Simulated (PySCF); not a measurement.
Al(F)(OH)2(OH2) (AlFH4O3), SMILES O.[OH][Al]([OH])[F] (of its parts, which are bonded in the computed structure), neutral, multiplicity 1.

Geometry: B3LYP-D3(BJ)/def2-SVP. The structure was generated by enumeration; whether it is a known compound was not checked. The values are those of a single conformer.

These are B3LYP/def2-TZVP (PySCF) values and carry that method's errors.

Isolated molecule, no solvent.

```json
{
  "total_energy": "-570.76877 hartree",
  "highest_occupied_level": "-8.30 eV",
  "lowest_empty_level": "-0.61 eV",
  "orbital_gap": "7.69 eV",
  "dipole_moment": "2.43 D",
  "quadrupole, principal values (traceless, Buckingham form, about the centre of nuclear charge)": "-13.35, 2.90, 10.45 D·Å",
  "mean_static_polarisability": "34.4 bohr³ (5.10 Å³)",
  "polarisability_principal_values": "31.4, 35.6, 36.3 bohr³"
}
```
